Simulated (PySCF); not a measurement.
Species: C2H13BGe2Si.
Cartesian coordinates in Å at the PBE0-D3(BJ)/def2-SVP level; atoms count from 1:
```xyz
19
C2H13BGe2Si angstrom
C     -1.7476    1.1493    1.1911
B     -1.4483    0.3642   -0.1302
C     -1.8350   -1.1457   -0.2811
Si    -0.4395    1.3079   -1.6138
Ge     1.8469    1.2948   -0.8892
Ge     2.2976   -0.7526    0.3271
H     -2.7703    1.5546    1.0439
H     -1.1026    2.0171    1.3946
H     -1.8016    0.5058    2.0845
H     -2.5780   -1.4985    0.4516
H     -0.9000   -1.7064   -0.0736
H     -2.1358   -1.4461   -1.2965
H     -0.8299    2.7455   -1.7910
H     -0.4951    0.6346   -2.9520
H      2.1042    2.4839    0.0615
H      2.8284    1.4165   -2.0736
H      3.7517   -0.8380    0.8286
H      1.3571   -0.8394    1.5475
H      2.0160   -1.9783   -0.5659
```

All values: PBE0/pcSseg-1 and CAM-B3LYP/def2-SVPD (PySCF, non-relativistic), on one gas-phase PBE0-D3(BJ)/def2-SVP geometry that isn't relaxed in the solvent. The solvent is an IEF-PCM continuum (van der Waals radii × 1.2). Only the electrostatic response of the medium enters. Spin–orbit coupling is left out although an atom past zinc is present.

Gas phase at PBE0/pcSseg-1: HOMO -7.47 eV, LUMO -1.52 eV, dipole 1.23 D.

Task: What does the continuum do to the energy, the frontier levels and the dipole at PBE0/pcSseg-1 in chloroform and acetone?

Result: 
```csv
solvent,ε,E(solvent) − E(gas) (kcal/mol),polarisation term (kcal/mol),distortion of the solute (kcal/mol),HOMO (eV),LUMO (eV),dipole (D)
chloroform,4.711,-0.73,-0.78,0.05,-7.34,-1.35,1.50
acetone,20.49,-0.98,-1.07,0.09,-7.32,-1.31,1.61
```

The polarisation term is half the interaction of the solute with the surface charges that it induces; the rest is the cost of distorting the solute's density. The sum is the electrostatic part of solvation alone. From chloroform to acetone the lowering changes by a factor 1.34, Onsager's factor (ε − 1)/(2ε + 1) by 1.30 and ε itself by 4.3.

Task: Which radius a makes the point-dipole formula ΔE = −[(ε − 1)/(2ε + 1)]·μ²/a³ give the value in acetone, with the gas-phase dipole?

Result: μ = 0.484 au and |ΔE| = 0.00156 Eh give a = 2.18 Å; the farthest nucleus lies 4.13 Å from the centroid of the nuclei, so such a sphere wouldn't even hold the nuclei. The formula assumes a rigid point dipole at the centre of a sphere.

Task: Give the dipole vector in the frame of the coordinates (D, pointing from negative to positive charge), gas and acetone.

Result: Gas (-1.07, -0.30, 0.54), solvent (-1.36, -0.45, 0.73). Its length changes by +31 % and its direction by 3°.

Task: Which Hirshfeld charges (PBE0/pcSseg-1) respond most in acetone (means over atoms taken as equivalent)?

Result: 
| atoms | environment | gas (e) | solvent (e) | change |
| --- | --- | --- | --- | --- |
| B2 | three-coordinate boron | +0.127 | +0.131 | +0.004 |
| H13/H14 | Si–H hydrogen | -0.078 | -0.082 | -0.004 |
| H15/H16 | Ge–H hydrogen | -0.069 | -0.072 | -0.003 |
| Ge5 | germanium bonded to Ge, Si and 2 H | +0.140 | +0.138 | -0.002 |
| H7 (×6) | methyl hydrogen | +0.045 | +0.047 | +0.002 |
| Ge6 | germanium bonded to Ge and 3 H | +0.192 | +0.194 | +0.002 |
| Si4 | SiH2 silicon | +0.155 | +0.156 | +0.001 |
| C1/C3 | sp3 carbon bound to boron | -0.192 | -0.192 | 0.000 |

Gas phase at CAM-B3LYP/def2-SVPD: HOMO -8.61 eV, LUMO -0.39 eV, dipole 1.18 D.

Task: What does the continuum do to the energy, the frontier levels and the dipole at CAM-B3LYP/def2-SVPD in acetone?

Result: 
```tsv
solvent	ε	E(solvent) − E(gas) (kcal/mol)	polarisation term (kcal/mol)	distortion of the solute (kcal/mol)	HOMO (eV)	LUMO (eV)	dipole (D)
acetone	20.49	-1.05	-1.17	0.12	-8.47	-0.17	1.56
```

Task: How does the static polarisability (CAM-B3LYP/def2-SVPD, frozen core, with the continuum's full static response) change?

Result: 
```csv
medium,isotropic (au),principal values (au),⟨r²⟩ of the electrons (bohr²)
gas,138.5,"120.9, 142.7, 151.8",2033.4
acetone,195.7,"176.4, 201.5, 209.2",2033.9
```

The isotropic value in acetone is 1.41 times the gas-phase one; no cavity-field correction is applied. ⟨r²⟩ is taken about the centre of nuclear charge.

Wall time of the runs with 19 atoms in the input: PBE0/pcSseg-1 NMR shielding (3 runs), 87 to 94 s each; TDDFT CAM-B3LYP/def2-SVPD (2 runs), 2.5 to 11 min each. They ran on one thread of Arm Neoverse N1. This isn't a like-for-like benchmark. The hosts were shared, so the times are rough.
